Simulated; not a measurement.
Values are calculated unless marked as measured or tabulated.
All-electron atom: neutral dubnium in [Rn] 5f14 6d3 7s2. Level of theory: scalar-relativistic Kohn-Sham, LDA (Slater exchange, Perdew-Wang correlation), spin-polarised, spherical densities, finite nucleus; open shells are filled with parallel spins first (spin-orbit coupling, left out, can overturn this in heavy ions); Fermi nuclear charge, rms radius 5.96 fm (estimated from 0.836 A^(1/3) + 0.57 fm) (a radial shooting solver on a logarithmic mesh with Libxc functionals).

Local quantities along the radius. ELF = 1/(1 + alpha^2) is the electron localisation function; alpha = (tau - tau_W)/tau_unif compares the Pauli kinetic energy density with that of the uniform gas (summed over spins); -r V(r) is the screened charge that the Kohn-Sham potential of spin up presents (atomic units); 4 pi r^2 rho is in e/bohr; r v_xc is r times the local exchange-correlation potential of spin up (hartree bohr). tau is taken from the large components.

r (bohr)     ELF    alpha  -r V(r)  4 pi r^2 rho    r v_xc
0.0004769  1.000  0.01245    104.6         19.34  -0.08893
0.0005641  1.000  0.01349    104.5         23.73   -0.1007
0.000662   1.000  0.01467    104.5         28.71   -0.1132
0.0007831  1.000  0.01617    104.4         34.90   -0.1278
0.0009264  1.000  0.01799    104.2         42.16   -0.1439
0.001096   1.000  0.02024    104.1         50.62   -0.1618
0.001286   0.999  0.02291    104.0         59.83   -0.1804
0.001521   0.999  0.02648    103.8         70.72   -0.2018
0.0018     0.999  0.03111    103.5         82.77   -0.2249
0.002129   0.999  0.03726    103.2         95.78   -0.2498
0.002498   0.998  0.04517    103.0         108.7   -0.2748
0.002955   0.997  0.05666    102.6         122.3   -0.3023
0.003496   0.995  0.07314    102.2         135.1   -0.3306
0.004135   0.991  0.09749    101.7         146.3   -0.3591
0.004853   0.983   0.1325    101.1         154.3   -0.3856
0.00574    0.965   0.1895    100.5         159.1   -0.4121
0.006791   0.927   0.2811    99.70         159.5   -0.4364
0.008033   0.845   0.4286    98.83         155.7   -0.4580
0.009427   0.707   0.6444    97.88         149.2   -0.4764
0.01115    0.524   0.9538    96.74         141.7   -0.4954
0.01319    0.383    1.270    95.45         137.0   -0.5183
0.0156     0.335    1.409    93.98         138.9   -0.5510
0.01831    0.382    1.273    92.41         149.3   -0.5955
0.02166    0.510   0.9798    90.55         168.6   -0.6562
0.02562    0.653   0.7282    88.45         191.7   -0.7246
0.03031    0.738   0.5953    86.11         210.1   -0.7903
0.03557    0.744   0.5863    83.64         215.0   -0.8407
0.04208    0.658   0.7205    80.78         204.3   -0.8748
0.04978    0.485    1.030    77.65         184.5   -0.8951
0.05888    0.357    1.343    74.23         171.0   -0.9240
0.0691     0.386    1.260    70.70         175.8   -0.9846
0.08174    0.550   0.9044    66.74         196.4    -1.081
0.09669    0.682   0.6823    62.52         212.0    -1.174
0.1144     0.673   0.6967    58.08         201.4    -1.222
0.1342     0.510   0.9805    53.70         170.1    -1.221
0.1588     0.337    1.404    48.97         143.2    -1.222
0.1878     0.408    1.204    44.16         144.4    -1.298
0.2222     0.624   0.7767    39.34         159.8    -1.422
0.2607     0.709   0.6410    34.86         155.6    -1.489
0.3084     0.619   0.7841    30.40         121.0    -1.453
0.3649     0.374    1.294    26.19         80.95    -1.351
0.4316     0.306    1.507    22.22         62.06    -1.315
0.5065     0.507   0.9864    18.66         61.28    -1.386
0.5992     0.641   0.7489    15.18         60.20    -1.462
0.7088     0.598   0.8196    12.07         50.64    -1.467
0.8384     0.504   0.9929    9.423         37.76    -1.417
0.9839     0.464    1.075    7.360         27.57    -1.359
1.164      0.486    1.028    5.637         19.62    -1.305
1.377      0.499    1.001    4.305         13.32    -1.243
1.629      0.445    1.118    3.290         8.407    -1.167
1.911      0.355    1.348    2.557         5.222    -1.090
2.261      0.308    1.498    1.978         3.271    -1.022
2.675      0.350    1.362    1.551         2.184   -0.9669
3.164      0.428    1.155    1.232         1.463   -0.9083
3.713      0.441    1.127   0.9974        0.9211   -0.8329
4.392      0.344    1.380   0.7977        0.4886   -0.7280
5.195      0.180    2.131   0.6267        0.2139   -0.6019
6.146      0.057    4.076   0.4738       0.07502   -0.4666
7.212      0.012    9.130   0.3437       0.02202   -0.3419
8.532      0.002    25.77   0.2275      0.004683   -0.2272
10.09      0.000    87.35   0.1373     0.0007486   -0.1373

On this mesh the ELF has minima near r = 0.016, 0.059, 0.16, 0.43, 2.3 bohr, which separate the shells, and maxima near 0.036 (0.74), 0.097 (0.68), 0.26 (0.71), 0.60 (0.64), 1.4 (0.50), 3.7 (0.44).

Self-consistent cycle (total energy in hartree, residual of the potential): 1: -39426.95747, 2e+01; 2: -39432.27975, 9e+00; 3: -39430.55611, 2e+00; 4: -39429.61358, 2e-01; 5: -39429.60488, 4e-02; 6: -39429.60616, 2e-02; 7: -39429.60624, 4e-02; 8: -39429.60648, 7e-04; 9: -39429.60650, 5e-04; 10: -39429.60650, 5e-05; 11: -39429.60650, 2e-05; 12: -39429.60650, 1e-06; 13: -39429.60650, 2e-08.

The run behind this took 0.39 s on one thread of Intel Xeon Platinum 8375C. The host was shared with other jobs, which can slow a run.
